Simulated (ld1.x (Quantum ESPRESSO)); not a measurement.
radium, TM: configuration errors across variants

Ra (Z = 88), norm-conserving Troullier–Martins (Kleinman–Bylander form), made with ld1.x (Quantum ESPRESSO) 7.5 (PBE, scalar-relativistic). Core [Xe] 4f14 5d10 6s2, reference 6p6 6d0 7s1 7p1. Waves: 7s (bound): rc 4.20 bohr; 6p (bound): rc 3.45 bohr; 6d (bound, empty): rc 3.50 bohr. Local part: the d channel. Core correction: none.

Occupied shells without a wave of their own: 7p. They enter only through the test configuration that unscreens the potential.

All-electron excitation energies from the reference (eV): (1) 6p6 6d0 7s2 7p0 -2.341; (2) 6p6 6d0 7s0 7p0 13.252; (3) 6p6 6d1 7s0 7p0 4.739; (4) 6p6 6d1 7s1 7p0 -0.361; (5) 6p6 6d0 7s1.5 7p0 -0.172; (6) 6p6 6d0 7s0 7p1 6.163.

On the changes marked as counting shells twice: ld1.x takes every shell without a wave as core, so the model core holds the marked electrons as well and exchange and correlation see them twice. This cancels in the reference configuration, but the file is broken for other ones, and its errors say nothing about a proper core correction.

Tests that are not counted but printed errors over 1 eV. “base”: 6p6 6d0 7s1 7p0 (solver errors, printed error -2.4 eV). “wave 6d (bound): rc 3.50 bohr becomes 6d (bound): rc 4.16 bohr”: 6p6 6d0 7s1 7p0 (solver errors, printed error -2.5 eV).

3 further variants failed, have other tests or another functional or relativity, and are left out.

A true bound ghost makes a file unfit for plane-wave use even where its test errors are small: the radial tests pick states by their node count and pass the ghost by. Where a test does run into it, the solver fails or the error is huge.

Errors AE − PS in meV (a dash: test not solved or not reliable):

```csv
change,(1),(2),(3),(4),(5),(6),bound ghosts
base,-39,-90,-67,-38,-52,+6.6,s
local potential the s channel,+157,+494,+245,+123,+225,+8.3,none
wave 6d (bound): rc 3.50 bohr becomes 6d (bound): rc 4.16 bohr,-38,-90,-67,-37,-52,+6.8,s
core correction a·sin(br)/r model core inside 3.04 bohr (7p counted twice),-64,-423,-250,-63,-116,-37,s
```

**Question.** Give the same row for: all radii scaled by about 1.40 (s 5.90, p 4.84, d 4.92 bohr).

**Answer.** –, -100, -18, –, –, -22; bound ghosts: s. Not counted: 6p6 6d1 7s1 7p0 (pseudo-atom not self-consistent, printed error -378 eV); 6p6 6d0 7s2 7p0 (solver errors, printed error -258 eV); 2 more.

Run times: 5 timed runs behind this needed 3.4 to 5.4 s of wall time each (median 4.9 s), on one thread (processor not recorded).
